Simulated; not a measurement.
Consider the substitution at a C–Zn bond: `[F][Zn][CH2][SeH]` + NH₃ → `NC[SeH]` + `[F][ZnH]`.

Computed with an electronic-structure code on PBE0-D4/def2-TZVP structures; ΔE is electronic, products minus reactants. CBS: MP2 limit from def2 TZ/QZ plus the TZ coupled-cluster correction, frozen cores. This one scheme is used for every species. Functionals use def2-TZVPP. For Se outer-core shells are correlated without core-valence functions, which leaves a few kJ/mol of doubt a bond. Scalar relativity is left out up to krypton. One conformer a species, not always the lowest.

`[F][Zn][CH2][SeH]`:

```xyz
7

F    -1.483   -0.427   -3.014
Zn   -0.765   -0.063   -1.461
C     0.012    0.372    0.241
Se    0.902   -1.198    0.981
H     0.737    1.175    0.109
H    -0.774    0.701    0.921
H     1.371   -0.560    2.222
```

NH₃:

```xyz
4

N     0.029    0.252   -0.122
H    -0.881    0.146    0.310
H     0.130   -0.502   -0.790
H     0.721    0.104    0.602
```

`NC[SeH]`:

Cartesian coordinates in Å:
```
N -0.927 0.720 0.097
C 0.413 0.250 -0.137
Se 0.444 -1.408 -1.181
H -0.914 1.626 0.553
H -1.444 0.078 0.684
H 1.023 0.055 0.751
H 0.945 0.976 -0.754
H 0.460 -2.296 -0.012
```

`[F][ZnH]`:

```xyz
3

F     1.445    0.824   -0.128
Zn   -0.070   -0.040    0.006
H    -1.375   -0.784    0.122
```

```tsv
level	ΔE (kcal/mol)
PBE-D4	13.7
ωB97M-V	13.9
B2PLYP	14.6
PBE	13.7
r2SCAN0	14.2
RPA@PBE/def2-TZVPP	14.0
HF/def2-TZVPP	11.8
HF/CBS(def2)	12.1
```

(1) What does CCSD(T)/CBS give? (An estimate is asked.)

Largest T1 diagnostic among the species: 0.018.

Answers

(1) Computed: +16.2 kcal/mol. The listed levels differ from it by -2.5, -2.3, -1.6, -2.5, -2.0, -2.2, -4.4, -4.1 kcal/mol.

At CCSD(T), def2-SVP lies −4.0 kcal/mol from the extrapolated value and def2-TZVPP −1.2 kcal/mol. Leaving LDA and LC-ωPBE aside and taking each functional with its dispersion term where it has one, the values, not all of them listed here, spread over 2.2 kcal/mol, from revPBE-D4 to PBE-QIDH. LDA lies −1.8 kcal/mol from PBE without D4.

CCSD(T)/CBS has its own doubt, a few kJ/mol and more with outer-core shells, so smaller differences from it don't rank the levels.

Wall-clock times of runs on species here (3 to 8 atoms): revPBE-D4/def2-TZVPP single point (4 runs), 0.56 to 2.4 s each on 2 to 4 threads; PBE0-D4/def2-TZVPP single point (4 runs), 0.46 to 3.4 s each on 2 to 4 threads; CCSD(T)/def2-SVP single point (2 runs), 0.51 to 4.3 s each on 2 threads; B97M-V/def2-TZVPP single point (4 runs), 1.2 to 11 s each on 2 to 4 threads; PBE0-D4/def2-TZVP relaxation (4 runs), 2.4 to 41 s each on 2 to 4 threads; PBE0-D4/def2-TZVP vibrational analysis (4 runs), 7.5 s to 2.5 min each on 2 to 4 threads. They ran on AMD EPYC 7R13 or Arm Neoverse V1 (where recorded). Some hosts were shared with other jobs. The program was a development build.
